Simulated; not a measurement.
Effect of the nuclear size on neutral roentgenium, [Rn] 5f14 6d10 7s1. Method: Dirac Kohn-Sham, exchange-only LDA, spin-unpolarised, spherical densities, finite nucleus; Fermi nuclear charge, rms radius 6.05 fm; computed with a radial shooting solver on a logarithmic mesh with Libxc functionals. The rms radius is varied about that value; shifts are against it.

rms radius (fm)  total energy shift (eV)  density at nucleus (e/bohr^3)  1s1/2 shift (meV)  2s1/2 shift (meV)  6s1/2 shift (meV)  6p1/2 shift (meV)  7s1/2 shift (meV)  6d5/2 shift (meV)  7p1/2 (empty) shift (meV)
5.2594                              -598                      3.614e+07            -214000             -45100               -224              -31.9              -22.9               4.11                     -0.795
5.6891                              -275                      3.366e+07             -98400             -20700               -103              -14.7              -10.5               1.89                     -0.367
6.0522                                 0                      3.183e+07              0.000              0.000              0.000              0.000              0.000              0.000                      0.000
6.2822                               175                      3.077e+07              62700              13200               65.4               9.39               6.69              -1.21                      0.234
7.4079                              1040                      2.649e+07             373000              78200                388               56.1               39.6              -7.17                       1.40

Slopes of the eigenvalues against <r^2> in GHz/fm^2, as finite differences over the two radii next to the reference (eigenvalue slopes, not the field-shift constants of lines): 1s1/2 5490000, 2s1/2 1150000, 6s1/2 5730, 6p1/2 821, 7s1/2 586, 6d5/2 -105, 7p1/2 (empty) 20.5.

Timing: 5 timed runs behind this needed 0.21 s of wall time each, on one thread (processor not recorded).
